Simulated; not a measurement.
Program: an electronic-structure code.

Input:

```yaml
crystal:
  lattice:
    - [7.67918, 0.0, 0.0]
    - [3.83959, 6.650365, 0.0]
    - [0.0, 0.0, 18.128765]
  atoms:
    - { symbol: H, position: [0.1666667, 0.1666667, 0.055161] }
    - { symbol: H, position: [0.6666667, 0.1666667, 0.055161] }
    - { symbol: H, position: [0.1666667, 0.6666667, 0.055161] }
    - { symbol: H, position: [0.6666667, 0.6666667, 0.055161] }
    - { symbol: Si, position: [0.1666667, 0.1666667, 0.1379024] }
    - { symbol: Si, position: [0.6666667, 0.1666667, 0.1379024] }
    - { symbol: Si, position: [0.1666667, 0.6666667, 0.1379024] }
    - { symbol: Si, position: [0.6666667, 0.6666667, 0.1379024] }
    - { symbol: Si, position: [-0.16693896, 0.33388102, 0.18017969] }
    - { symbol: Si, position: [0.33333271, 0.33333684, 0.1799552] }
    - { symbol: Si, position: [-0.16693943, 0.83306021, 0.18017496] }
    - { symbol: Si, position: [0.33387938, 0.83306391, 0.18017423] }
    - { symbol: Si, position: [-0.16614032, 0.33229414, 0.31068766] }
    - { symbol: Si, position: [0.33333725, 0.33336262, 0.3103434] }
    - { symbol: Si, position: [-0.16613281, 0.83387553, 0.31068092] }
    - { symbol: Si, position: [0.33227544, 0.83389097, 0.3106797] }
    - { symbol: Si, position: [2.2e-06, 1.383e-05, 0.34970825] }
    - { symbol: Si, position: [0.50000326, 3.269e-05, 0.35237642] }
    - { symbol: Si, position: [7.27e-06, 0.50001612, 0.35238469] }
    - { symbol: Si, position: [0.4999931, 0.50003794, 0.35238672] }
    - { symbol: F, position: [0.49977812, 0.00049569, 0.44235198] }
    - { symbol: F, position: [0.00049417, 0.49974961, 0.44236071] }
    - { symbol: F, position: [0.49974243, 0.49978791, 0.44236128] }
    - { symbol: C, position: [0.33361896, 0.33225913, 0.5784947] }
    - { symbol: F, position: [0.52433157, 0.23840964, 0.60021146] }
    - { symbol: F, position: [0.23660254, 0.52255061, 0.60068154] }
    - { symbol: F, position: [0.24010507, 0.23479392, 0.59988567] }
basis:
  ecutwfc: 420.0
kpoints:
  mp_grid: { grid: [2, 2, 1] }
hamiltonian:
  xc: pbe
  pseudopotentials: { kind: paw, paw: { folder: soft_1 } }
scf:
  occupations: { method: fermi_dirac, width: 0.02 }
  lower_state_search: "off"
  max_iter: 74
neb:
  images: 2
  f_tol: 0.05
  max_iterations: 8
  order_check: false
  constraints: [{ sites: [0, 1, 2, 3, 4, 5, 6, 7] }]
  final_atoms:
    - { symbol: H, position: [0.16666666, 0.16666666, 0.05516096] }
    - { symbol: H, position: [0.66666664, 0.16666666, 0.05516096] }
    - { symbol: H, position: [0.16666666, 0.66666663, 0.05516096] }
    - { symbol: H, position: [0.66666664, 0.66666663, 0.05516096] }
    - { symbol: Si, position: [0.16666666, 0.16666666, 0.13790239] }
    - { symbol: Si, position: [0.66666664, 0.16666666, 0.13790239] }
    - { symbol: Si, position: [0.16666666, 0.66666663, 0.13790239] }
    - { symbol: Si, position: [0.66666664, 0.66666663, 0.13790239] }
    - { symbol: Si, position: [-0.16666792, 0.33331567, 0.180088] }
    - { symbol: Si, position: [0.33331805, 0.33334071, 0.18007108] }
    - { symbol: Si, position: [-0.16668449, 0.83334651, 0.18006622] }
    - { symbol: Si, position: [0.33333873, 0.83333143, 0.18013605] }
    - { symbol: Si, position: [-0.16671642, 0.33321815, 0.31031811] }
    - { symbol: Si, position: [0.3331528, 0.3334212, 0.31028944] }
    - { symbol: Si, position: [-0.16680837, 0.83340268, 0.31027911] }
    - { symbol: Si, position: [0.3333198, 0.83331168, 0.31040377] }
    - { symbol: Si, position: [-5.51e-05, -0.00010181, 0.35242932] }
    - { symbol: Si, position: [0.49989602, 0.0001498, 0.35240128] }
    - { symbol: Si, position: [-0.0002338, 0.50008263, 0.3523186] }
    - { symbol: Si, position: [0.49997169, 0.49989118, 0.35239765] }
    - { symbol: F, position: [0.50002141, 0.00045425, 0.44209138] }
    - { symbol: F, position: [-0.00043103, 0.50034438, 0.4420011] }
    - { symbol: F, position: [0.50010902, 0.49953379, 0.44208623] }
    - { symbol: C, position: [0.20073713, 0.49686695, 0.64705188] }
    - { symbol: F, position: [0.99978651, -0.00028967, 0.44210474] }
    - { symbol: F, position: [0.22309389, 0.59521537, 0.59194549] }
    - { symbol: F, position: [0.13881664, 0.38219318, 0.61619524] }
  optimiser: quickmin
```

Launched with:

```bash
$ dft run input.yaml --threads 2 --pin off --max-ram 5120MiB --backend cpu --events-out ev --progress --plain --runs-dir out
```

Task: What does the program answer?

Result: The program refused the input.

```
Error: YAML parse error: error: line 79 column 14: unknown variant `quickmin`, expected one of quadratic_models, fire, lbfgs
  --> <input>:79:14
   |
77 |     - { symbol: F, position: [0.22309389, 0.59521537, 0.59194549] }
78 |     - { symbol: F, position: [0.13881664, 0.38219318, 0.61619524] }
79 |   optimiser: quickmin
   |              ^ unknown variant `quickmin`, expected one of quadratic_models, fire, lbfgs
80 | checkpoint: { write: ck, compress: false, write_wavefunctions: false, write_ev…
```

The PBE path search behind this (27 atoms in its input) lasted 0.05 s of wall time on 2 threads of Arm Neoverse V2. The host was shared, so the time is rough. The program was a development build.
